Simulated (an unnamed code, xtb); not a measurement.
CH9NSSi2: 4 structures ranked

4 gas-phase structures of CH9NSSi2, from a drawn sample of its isomers (lower ones may exist). Each was relaxed with GFN2-xTB; where two conformers were screened, the lower at r2SCAN-D4/def2-SVP is listed:

A. `C[Si@@H](S)N[SiH3]`, a singlet
B. `C[SiH2]N[SiH2]S`, a singlet
C. `CN([SiH3])[SiH2]S`, a singlet
D. `C[SiH2]N([SiH3])S`, a singlet

Which do you expect lowest at r2SCAN-D4/def2-SVP, and how would the others follow?

Calculated order at r2SCAN-D4/def2-SVP: A (0.0), B (2.8), C (19.0), D (40.1) kcal/mol.

Energies above the lowest of each column, in kcal/mol; the last columns are at B3LYP-D3(BJ)/def2-SVP geometries and were run for some of them only (a dash: not run or not comparable):

```csv
structure,GFN2-xTB,HF/STO-3G,r2SCAN-D4/def2-SVP,B3LYP-D3(BJ)/def2-SVP,CCSD(T)/def2-SVP + ΔMP2/def2-TZVPP
A,3.3,0.0,0.0,0.0,0.0
B,1.7,1.6,2.8,1.6,1.2
C,0.0,14.5,19.0,17.1,19.8
D,28.2,28.0,40.1,–,–
```

CCSD(T)/def2-SVP + ΔMP2/def2-TZVPP puts A lowest of those it was run on; GFN2-xTB picks C. Flexible structures stand in one conformer each, not always the lowest. Frequencies (GFN2-xTB) were run for A, B, C alone. The ΔMP2 step shifts differences by up to 4.1 kcal/mol, which makes them less sure. ΔMP2 is the change of the MP2 energy from the smaller to the larger basis.

Over these structures GFN2-xTB departs from r2SCAN-D4/def2-SVP by 8.3 kcal/mol on average once a common shift is removed. The r2SCAN-D4/def2-SVP energy: about 3.1 s on a shared host (unnamed code, xtb 6.7.1).
